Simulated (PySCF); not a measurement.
# Heavy-atom effects in Tc(NCO)(CO)5 (O=C=[N][Tc](<-[C-]#[O+])(<-[C-]#[O+])(<-[C-]#[O+])(<-[C-]#[O+])<-[C-]#[O+], C₆NO₆Tc)

Geometry:
| atom | x (Å) | y (Å) | z (Å) |
| --- | --- | --- | --- |
| Tc1 | 0.003 | 0.004 | -0.423 |
| N2 | 0.009 | 0.009 | 1.658 |
| C3 | -0.018 | -0.022 | 2.848 |
| O4 | -0.042 | -0.048 | 4.032 |
| C5 | -0.005 | -0.001 | -2.358 |
| O6 | -0.012 | -0.004 | -3.504 |
| C7 | 2.003 | -0.014 | -0.334 |
| O8 | 3.134 | -0.027 | -0.257 |
| C9 | -1.994 | 0.019 | -0.318 |
| O10 | -3.125 | 0.026 | -0.229 |
| C11 | 0.022 | 2.001 | -0.324 |
| O12 | 0.034 | 3.131 | -0.232 |
| C13 | -0.011 | -1.994 | -0.308 |
| O14 | -0.017 | -3.124 | -0.207 |

Method: GIAO shieldings at PBE0/pcSseg-1 (x2c-TZVPall-2c with s functions decontracted on Tc), isolated molecule, Gaussian nuclear model, PBE0-D3(BJ)/def2-SVP geometry; PySCF 2.14.0.

Equivalent atoms are averaged.

Isotropic shieldings, scalar-relativistic X2C:
```json
{"atoms": "Tc1", "σ (ppm)": "333"}
{"atoms": "O4", "σ (ppm)": "204.9"}
{"atoms": "O6", "σ (ppm)": "-78.9"}
{"atoms": "O8/O10/O12/O14", "σ (ppm)": "-85.4"}
{"atoms": "N2", "σ (ppm)": "290.5"}
{"atoms": "C3", "σ (ppm)": "45.3"}
{"atoms": "C5", "σ (ppm)": "-27.0"}
{"atoms": "C7/C9/C11/C13", "σ (ppm)": "-24.4"}
```

(1) Give the shieldings of the two-component calculation and the changes.

(2) How much does spin–orbit coupling lower the total energy, and what happens to the HOMO–LUMO gap?

Results:

(1) 
```tsv
atoms	place against the nearest atom past Zn	spin change	σ, full (ppm)
Tc1	itself	+485	818
O4	3 bonds away	+1.4	206.3
O6	2 bonds away	+1.0	-77.9
O8/O10/O12/O14	2 bonds away	+1.2	-84.2
N2	bonded	+14.6	305.0
C3	2 bonds away	+1.9	47.2
C5	bonded	+8.3	-18.6
C7/C9/C11/C13	bonded	+7.4	-17.0
```

Spin change: spin–orbit X2C less spin-free X2C; at a heavy nucleus it also holds the spin-dependent field terms, which shield all compounds of the element alike (a few ppm at F already). Among H and C the largest spin change is at C5 (bonded): shielded by 8.3 ppm, so its chemical shift falls against a spin-free estimate.

(2) With screened-nuclear spin–orbit coupling the energy falls by 8.4 eV, nearly all of it in the cores of the heavy atoms; the gap goes from 4.33 to 4.32 eV.

Time and hardware: of two timed runs behind this (inputs of 14 atoms), the shorter needed 3.7 min of wall time and the longer 12 min, on one thread of Arm Neoverse V2. The hosts were shared with other jobs, which can slow a run.
